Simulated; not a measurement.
Reactions of Cl3F3OSi2 (`F[Si](F)(F)O[Si](Cl)(Cl)Cl`).

Computed with an electronic-structure code on PBE0-D4/def2-TZVP structures; ΔE is electronic, products minus reactants. CBS: MP2 limit from def2 TZ/QZ plus the TZ coupled-cluster correction, frozen cores. This one scheme is used for every species. Functionals use def2-TZVPP. For Br, Se outer-core shells are correlated without core-valence functions, which leaves a few kJ/mol of doubt a bond. Scalar relativity is left out up to krypton. One conformer a species, not always the lowest.

```
                                                                       reaction  PBE0-D4 (kJ/mol)  CCSD/CBS(def2) (kJ/mol)
       `F[Si](F)(F)O[Si](Cl)(Cl)Cl` + HBr → `F[Si](F)(F)Br` + `O[Si](Cl)(Cl)Cl`                35                       44
   `F[Si](F)(F)O[Si](Cl)(Cl)Cl` + H₂Se → `Cl[Si](Cl)(Cl)[SeH]` + `O[Si](F)(F)F`                50                       61
        `F[Si](F)(F)O[Si](Cl)(Cl)Cl` + NH₃ → `N[Si](F)(F)F` + `O[Si](Cl)(Cl)Cl`                47                       53
  `F[Si](F)(F)O[Si](Cl)(Cl)Cl` + `C=CS` → `C=CS[Si](F)(F)F` + `O[Si](Cl)(Cl)Cl`                64                       77
`F[Si](F)(F)O[Si](Cl)(Cl)Cl` + propane → `CC(C)[Si](Cl)(Cl)Cl` + `O[Si](F)(F)F`                99                      110
```

Give the CCSD(T)/CBS values in the same order. (Estimate.)

The program gave: 41, 57, 52, 72, 104 kJ/mol.

Largest T1 diagnostic: 0.012, for `C=CS[Si](F)(F)F`.

Wall times of runs on species here (2 to 14 atoms): PBE0-D4/def2-TZVPP single point (13 runs), 0.46 to 12 s each on 2 to 4 threads, plus one NVIDIA H100 GPU for 3 of the runs; PBE0-D4/def2-TZVP vibrational analysis (12 runs), 3.5 s to 2.8 min each on 2 to 4 threads, plus one NVIDIA H100 GPU for 2 of the runs. They ran on various AMD EPYC and Intel Xeon processors (where recorded). Some hosts and some GPUs were shared with other jobs. The program was a development build.
